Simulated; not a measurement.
Input:

Input:
```yaml
crystal:
  periodic: [false, false, false]
  atoms:
    - {symbol: La, position_ang: [-0.00000000, -0.00000000, -0.58607313]}
    - {symbol: Cl, position_ang: [0.00000000, 0.00000000, 1.96506871]}
basis:
  gaussian:
    orbitals: def2-TZVP
hamiltonian:
  xc: {name: wB97X-V}
relax: {f_tol: 0.003, max_steps: 100}
```

Q: What final total energy does it print?

A: -491.70784 Eh (wB97X-V/def2-TZVP). The basis has 77 functions. The run takes very roughly 30 core-seconds.
